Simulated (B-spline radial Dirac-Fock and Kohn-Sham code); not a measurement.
Scattering functions of At⁸²⁺

System: the At⁸²⁺ ion in the configuration [He] 2s1.

Method: relativistic Hartree-Fock (Dirac-Fock) wave functions, averaged over the configuration. Computed with a radial finite-basis atomic code. f₀ is the Fourier transform of the spherical electron density, S the Waller-Hartree incoherent function, and s = sin θ/λ.

| s (Å⁻¹) | f₀ | S |
| --- | --- | --- |
| 0 | 3.000 | 0.000 |
| 0.03 | 3.000 | 0.000 |
| 0.04 | 3.000 | 0.000 |
| 0.06 | 3.000 | 0.000 |
| 0.07 | 3.000 | 0.000 |
| 0.1 | 3.000 | 0.001 |
| 0.12 | 2.999 | 0.001 |
| 0.16 | 2.999 | 0.002 |
| 0.21 | 2.998 | 0.003 |
| 0.27 | 2.997 | 0.005 |
| 0.35 | 2.995 | 0.009 |
| 0.45 | 2.992 | 0.015 |
| 0.59 | 2.987 | 0.026 |
| 0.76 | 2.979 | 0.043 |
| 0.99 | 2.964 | 0.071 |
| 1.28 | 2.940 | 0.117 |
| 1.66 | 2.901 | 0.191 |
| 2.15 | 2.838 | 0.304 |
| 2.78 | 2.741 | 0.467 |
| 3.61 | 2.594 | 0.688 |
| 4.68 | 2.392 | 0.948 |
| 6.06 | 2.142 | 1.207 |
| 7.85 | 1.874 | 1.444 |

f₀ starts at the number of electrons, 3. The sum of ⟨r²⟩ over the electrons is 0.005087 bohr².
